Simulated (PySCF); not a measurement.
**Ionisation energy of Db⁶³⁺ by level of theory**

Db⁶³⁺ [Kr] 4d6 (5D) → Db⁶⁴⁺ [Kr] 4d5 (6S), as a difference of total energies. Calculation: PySCF 2.14, in an even-tempered Gaussian basis (18 s from 10 bohr⁻², ratio 2.5; 14 p from 14 bohr⁻², ratio 2.5; 8 d from 14 bohr⁻², ratio 2.5; 4 f from 59 bohr⁻², ratio 2.7; 3 g from 89 bohr⁻², ratio 2.7); scalar relativity by spin-free X2C-1e. Correlated levels: outer shells: [Ar] 3d10 frozen; virtual orbitals above 40 to 60 times the deepest correlated orbital energy dropped. The calculations carry no spin-orbit coupling.

| method | ionisation energy (eV) |
| --- | --- |
| UHF | 4361.4 |
| LDA | 4365.3 |
| PBE | 4365.5 |
| PBE0 | 4365.1 |
| r2SCAN | 4364.2 |
| MP2 (outer shells) | 4361.7 |
| SCS-MP2 (outer shells) | 4361.8 |

Spin-orbit coupling is strong in these open shells (close to jj coupling). The scalar numbers leave it out and a first-order estimate fails, so it can dominate the gap to the real levels.

Breit and QED terms and the two-electron picture change are absent.

For comparison: 4326 ± 19 eV (theoretical estimate listed by NIST; NIST Atomic Spectra Database, ionization energies).
